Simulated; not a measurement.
`BC(C)C=O` → `B/C(O)=C/C`  (isomerisation)

Gas-phase electronic energies from the program, PBE0-D4/def2-TZVP geometries. CCSD(T)/CBS adds triple-zeta CCSD(T) − MP2 to the extrapolated MP2 energy (def2 sets, frozen cores). Functionals use def2-TZVPP. B3LYP here is the variant with VWN-RPA as its local correlation; programs differ in this. Each species was taken in one conformer, which may not be the lowest.

```tsv
level	ΔE (kJ/mol)	difference from CCSD(T)/CBS
PBE-D4	1.1	7.1
r2SCAN-D4	-1.3	4.7
PBE0-D4	1.1	7.1
B3LYP-D4	-13.0	-7.0
ωB97X-V	4.5	10.5
ωB97M-V	1.0	7.0
B2PLYP	-7.7	-1.7
PBE	-0.2	5.8
r2SCAN	-1.5	4.5
PBE0	0.1	6.1
B3LYP	-15.2	-9.2
HF/def2-TZVPP	-20.9	-14.9
MP2/def2-TZVPP	4.8	10.8
SCS-MP2/def2-TZVPP	-0.3	5.7
CCSD/def2-TZVPP	-3.8	2.2
CCSD(T)/def2-TZVPP	-1.9	4.1
HF/def2-QZVPP	-21.0	-15.0
MP2/def2-QZVPP	2.4	8.4
SCS-MP2/def2-QZVPP	-2.8	3.2
HF/CBS(def2)	-21.0	-15.0
MP2/CBS(def2)	0.7	6.7
CCSD/CBS(def2)	-7.9	-1.9
CCSD(T)/CBS	-6.0	0
```

Largest T1 diagnostic among the species: 0.014.

In def2-TZVPP, CCSD(T) changes the Hartree–Fock value by +19.0 kJ/mol (the triples alone add +1.9 kJ/mol) and MP2 changes it by +25.6 kJ/mol.

CCSD(T)/CBS has its own doubt, a few kJ/mol and more with outer-core shells, so smaller differences from it don't rank the levels.

Wall-clock times of runs on species here (12 atoms): PBE-D4/def2-TZVPP single point (2 runs), 2.5 to 2.8 s each; r2SCAN-D4/def2-TZVPP single point (2 runs), 4.9 s each; MP2/def2-QZVPP single point (2 runs), 30 s each; CCSD(T)/def2-TZVPP single point (2 runs), 2.5 to 2.7 min each. They ran on 4 threads of Arm Neoverse V1. The hosts were shared, and the program was a development build.
